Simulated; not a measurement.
By single points with B3LYP-D3(BJ)/def2-SVP it is the lowest of the spin states computed. This state lies 1.23 eV below the relaxed state of multiplicity 4. The geometry has D4h symmetry (within 0.05 Å) and had no frequency check at the DFT level, so a distortion to lower symmetry isn't ruled out.

B3LYP has the VWN-RPA correlation part, as in Gaussian. 

Species: Co phthalocyanine, multiplicity 2 (charge 0, multiplicity 2).

Level of theory: B3LYP-D3(BJ)/def2-SVP // PBE-D3(BJ)/def2-SVP.

Input:
```yaml
crystal:
  periodic: [false, false, false]
  atoms:
    - { symbol: Co, position_ang: [-0.000005, 0.00001, -0.000835] }
    - { symbol: N, position_ang: [1.927478, -0.000399, -0.000067] }
    - { symbol: N, position_ang: [2.389272, 2.388271, -0.000066] }
    - { symbol: C, position_ang: [2.753391, 1.117028, 0.000375] }
    - { symbol: C, position_ang: [2.752908, -1.118175, 0.000572] }
    - { symbol: C, position_ang: [4.152607, 0.705082, 0.001444] }
    - { symbol: C, position_ang: [4.152301, -0.706828, 0.001569] }
    - { symbol: C, position_ang: [5.350879, 1.434132, 0.00248] }
    - { symbol: C, position_ang: [5.350241, -1.43642, 0.002693] }
    - { symbol: C, position_ang: [6.550105, 0.70644, 0.003698] }
    - { symbol: C, position_ang: [6.549793, -0.709267, 0.003798] }
    - { symbol: H, position_ang: [5.335456, 2.533621, 0.002454] }
    - { symbol: H, position_ang: [5.334295, -2.535901, 0.002805] }
    - { symbol: H, position_ang: [7.511217, 1.242761, 0.004621] }
    - { symbol: H, position_ang: [7.51067, -1.246011, 0.004761] }
    - { symbol: N, position_ang: [0.000397, 1.927478, -0.000431] }
    - { symbol: N, position_ang: [-2.388276, 2.389281, 0.000026] }
    - { symbol: C, position_ang: [-1.11703, 2.753394, -0.00021] }
    - { symbol: C, position_ang: [1.118175, 2.752907, -0.000476] }
    - { symbol: C, position_ang: [-0.70508, 4.152611, -0.000363] }
    - { symbol: C, position_ang: [0.706829, 4.1523, -0.000644] }
    - { symbol: C, position_ang: [-1.434122, 5.350888, -0.000325] }
    - { symbol: C, position_ang: [1.436431, 5.350235, -0.000913] }
    - { symbol: C, position_ang: [-0.706421, 6.55011, -0.000551] }
    - { symbol: C, position_ang: [0.709285, 6.549792, -0.000869] }
    - { symbol: H, position_ang: [-2.533611, 5.335476, -0.000074] }
    - { symbol: H, position_ang: [2.535912, 5.334275, -0.001102] }
    - { symbol: H, position_ang: [-1.242737, 7.511226, -0.000533] }
    - { symbol: H, position_ang: [1.246034, 7.510666, -0.001083] }
    - { symbol: N, position_ang: [-1.927481, 0.000414, -0.001215] }
    - { symbol: N, position_ang: [-2.389274, -2.388265, -0.002491] }
    - { symbol: C, position_ang: [-2.753379, -1.117015, -0.00204] }
    - { symbol: C, position_ang: [-2.752924, 1.118189, -0.000424] }
    - { symbol: C, position_ang: [-4.152599, -0.705082, -0.001864] }
    - { symbol: C, position_ang: [-4.152315, 0.706828, -0.000631] }
    - { symbol: C, position_ang: [-5.350842, -1.434176, -0.00243] }
    - { symbol: C, position_ang: [-5.350284, 1.436375, 0.000161] }
    - { symbol: C, position_ang: [-6.550093, -0.706525, -0.00159] }
    - { symbol: C, position_ang: [-6.549814, 0.709181, -0.000262] }
    - { symbol: H, position_ang: [-5.335354, -2.533664, -0.003384] }
    - { symbol: H, position_ang: [-5.334406, 2.535857, 0.001242] }
    - { symbol: H, position_ang: [-7.511192, -1.24287, -0.001972] }
    - { symbol: H, position_ang: [-7.510703, 1.245903, 0.000439] }
    - { symbol: N, position_ang: [-0.000405, -1.927471, -0.001202] }
    - { symbol: N, position_ang: [2.388269, -2.389271, 0.000385] }
    - { symbol: C, position_ang: [1.117023, -2.753381, -0.000417] }
    - { symbol: C, position_ang: [-1.118179, -2.752906, -0.001868] }
    - { symbol: C, position_ang: [0.705079, -4.152599, -0.000517] }
    - { symbol: C, position_ang: [-0.70683, -4.152299, -0.001489] }
    - { symbol: C, position_ang: [1.434144, -5.350861, 0.000429] }
    - { symbol: C, position_ang: [-1.436408, -5.350248, -0.001533] }
    - { symbol: C, position_ang: [0.706464, -6.550095, 0.000476] }
    - { symbol: C, position_ang: [-0.709243, -6.549793, -0.000498] }
    - { symbol: H, position_ang: [2.533632, -5.335413, 0.00126] }
    - { symbol: H, position_ang: [-2.53589, -5.334324, -0.00219] }
    - { symbol: H, position_ang: [1.24279, -7.511204, 0.001282] }
    - { symbol: H, position_ang: [-1.24598, -7.510674, -0.00041] }
basis:
  gaussian: { orbitals: def2-svp }
hamiltonian:
  xc: b3lyp
  dispersion: d3bj
output:
  orbitals: { seedname: orb }
  forces: true
scf:
  lower_state_search: light
magnetization:
  spin_polarized: true
  initial_magnetization: 1
```

Output:

```
Functional definition: B3LYP
6984 factors; integrals over basis functions are off by at most 1.6e-3 eV
mean field evaluation 1: about -82916.1861 eV, gradient 9.4e1 eV
mean field evaluation 2: about -82363.2845 eV, gradient 2.4e2 eV
mean field evaluation 4: about -82820.5758 eV, gradient 1.7e2 eV
mean field evaluation 8: about -82957.9235 eV, gradient 1.7e0 eV
mean field evaluation 16: about -82958.1991 eV, gradient 5.5e-1 eV
mean field evaluation 32: about -82958.0134 eV, gradient 2.6e0 eV
mean field evaluation 64: about -82959.1338 eV, gradient 5.5e-1 eV
mean field evaluation 96: about -82957.9139 eV, gradient 1.3e0 eV
mean field -82959.31500060 eV, -3048.6985944288 hartree, gradient 2.4e-6 eV, S^2 0.756648; 15 other end points of the search recorded, 0 dependent functions left out
reference -82959.31562513 eV, -3048.6986173796 hartree; 146, 145 occupied and 525, 526 virtual orbitals, 6984 factors
Total energy: -82963.80335908 eV, -3048.8635385605 hartree
Atom 0 at    -0.000005     0.000010    -0.000835 Å, force     0.000062    -0.000110     0.000256 eV/Å
Atom 1 at     1.927478    -0.000399    -0.000067 Å, force     0.778569    -0.000146     0.000657 eV/Å
Atom 2 at     2.389272     2.388271    -0.000066 Å, force    -0.290050    -0.290000     0.000132 eV/Å
Atom 3 at     2.753391     1.117028     0.000375 Å, force    -0.184943    -0.066792    -0.000588 eV/Å
Atom 4 at     2.752908    -1.118175     0.000572 Å, force    -0.184667     0.066831    -0.000291 eV/Å
Atom 5 at     4.152607     0.705082     0.001444 Å, force     0.121127    -0.125349     0.000141 eV/Å
Atom 6 at     4.152301    -0.706828     0.001569 Å, force     0.121035     0.125221     0.000165 eV/Å
Atom 7 at     5.350879     1.434132     0.002480 Å, force     0.036146    -0.045146     0.000327 eV/Å
Atom 8 at     5.350241    -1.436420     0.002693 Å, force     0.036114     0.045204     0.000342 eV/Å
Atom 9 at     6.550105     0.706440     0.003698 Å, force    -0.045074     0.058887    -0.000164 eV/Å
Atom 10 at     6.549793    -0.709267     0.003798 Å, force    -0.045066    -0.058870    -0.000308 eV/Å
Atom 11 at     5.335456     2.533621     0.002454 Å, force     0.011827    -0.289611    -0.000113 eV/Å
Atom 12 at     5.334295    -2.535901     0.002805 Å, force     0.012072     0.289589    -0.000081 eV/Å
Atom 13 at     7.511217     1.242761     0.004621 Å, force    -0.241678    -0.137594    -0.000298 eV/Å
Atom 14 at     7.510670    -1.246011     0.004761 Å, force    -0.241659     0.137701    -0.000227 eV/Å
Atom 15 at     0.000397     1.927478    -0.000431 Å, force     0.000148     0.778730     0.000313 eV/Å
Atom 16 at    -2.388276     2.389281     0.000026 Å, force     0.289904    -0.290018    -0.000205 eV/Å
Atom 17 at    -1.117030     2.753394    -0.000210 Å, force     0.066791    -0.184914    -0.000308 eV/Å
Atom 18 at     1.118175     2.752907    -0.000476 Å, force    -0.066840    -0.184651    -0.000034 eV/Å
Atom 19 at    -0.705080     4.152611    -0.000363 Å, force     0.125340     0.121057    -0.000047 eV/Å
Atom 20 at     0.706829     4.152300    -0.000644 Å, force    -0.125127     0.121040     0.000143 eV/Å
Atom 21 at    -1.434122     5.350888    -0.000325 Å, force     0.045152     0.036189     0.000307 eV/Å
Atom 22 at     1.436431     5.350235    -0.000913 Å, force    -0.045251     0.036091     0.000336 eV/Å
Atom 23 at    -0.706421     6.550110    -0.000551 Å, force    -0.058958    -0.045056    -0.000307 eV/Å
Atom 24 at     0.709285     6.549792    -0.000869 Å, force     0.058919    -0.045106    -0.000014 eV/Å
Atom 25 at    -2.533611     5.335476    -0.000074 Å, force     0.289608     0.011810    -0.000134 eV/Å
Atom 26 at     2.535912     5.334275    -0.001102 Å, force    -0.289598     0.012100    -0.000023 eV/Å
Atom 27 at    -1.242737     7.511226    -0.000533 Å, force     0.137600    -0.241698     0.000048 eV/Å
Atom 28 at     1.246034     7.510666    -0.001083 Å, force    -0.137697    -0.241639     0.000081 eV/Å
Atom 29 at    -1.927481     0.000414    -0.001215 Å, force    -0.778584     0.000210     0.000177 eV/Å
Atom 30 at    -2.389274    -2.388265    -0.002491 Å, force     0.290191     0.290057     0.000632 eV/Å
Atom 31 at    -2.753379    -1.117015    -0.002040 Å, force     0.184673     0.066711     0.000230 eV/Å
Atom 32 at    -2.752924     1.118189    -0.000424 Å, force     0.184828    -0.066876    -0.000895 eV/Å
Atom 33 at    -4.152599    -0.705082    -0.001864 Å, force    -0.120982     0.125268     0.000241 eV/Å
Atom 34 at    -4.152315     0.706828    -0.000631 Å, force    -0.121114    -0.125324    -0.000213 eV/Å
Atom 35 at    -5.350842    -1.434176    -0.002430 Å, force    -0.036139     0.045207     0.000539 eV/Å
Atom 36 at    -5.350284     1.436375     0.000161 Å, force    -0.036210    -0.045136     0.000490 eV/Å
Atom 37 at    -6.550093    -0.706525    -0.001590 Å, force     0.045113    -0.058884    -0.000284 eV/Å
Atom 38 at    -6.549814     0.709181    -0.000262 Å, force     0.045097     0.058909    -0.000251 eV/Å
Atom 39 at    -5.335354    -2.533664    -0.003384 Å, force    -0.011943     0.289624     0.000186 eV/Å
Atom 40 at    -5.334406     2.535857     0.001242 Å, force    -0.011940    -0.289605    -0.000513 eV/Å
Atom 41 at    -7.511192    -1.242870    -0.001972 Å, force     0.241683     0.137594     0.000182 eV/Å
Atom 42 at    -7.510703     1.245903     0.000439 Å, force     0.241637    -0.137704    -0.000257 eV/Å
Atom 43 at    -0.000405    -1.927471    -0.001202 Å, force    -0.000127    -0.778611     0.000405 eV/Å
Atom 44 at     2.388269    -2.389271     0.000385 Å, force    -0.290028     0.290092     0.000058 eV/Å
Atom 45 at     1.117023    -2.753381    -0.000417 Å, force    -0.066802     0.184840    -0.000390 eV/Å
Atom 46 at    -1.118179    -2.752906    -0.001868 Å, force     0.066765     0.184701    -0.000393 eV/Å
Atom 47 at     0.705079    -4.152599    -0.000517 Å, force    -0.125289    -0.121047     0.000072 eV/Å
Atom 48 at    -0.706830    -4.152299    -0.001489 Å, force     0.125272    -0.121062     0.000263 eV/Å
Atom 49 at     1.434144    -5.350861     0.000429 Å, force    -0.045201    -0.036137     0.000357 eV/Å
Atom 50 at    -1.436408    -5.350248    -0.001533 Å, force     0.045133    -0.036140     0.000432 eV/Å
Atom 51 at     0.706464    -6.550095     0.000476 Å, force     0.058874     0.045086    -0.000358 eV/Å
Atom 52 at    -0.709243    -6.549793    -0.000498 Å, force    -0.058848     0.045067    -0.000277 eV/Å
Atom 53 at     2.533632    -5.335413     0.001260 Å, force    -0.289601    -0.011883    -0.000326 eV/Å
Atom 54 at    -2.535890    -5.334324    -0.002190 Å, force     0.289617    -0.012029     0.000039 eV/Å
Atom 55 at     1.242790    -7.511204     0.001282 Å, force    -0.137581     0.241675    -0.000191 eV/Å
Atom 56 at    -1.245980    -7.510674    -0.000410 Å, force     0.137698     0.241647    -0.000059 eV/Å
Dipole moment:     0.000009    -0.000023     0.000435 e Å
```

Cost: roughly 70 core-minutes.
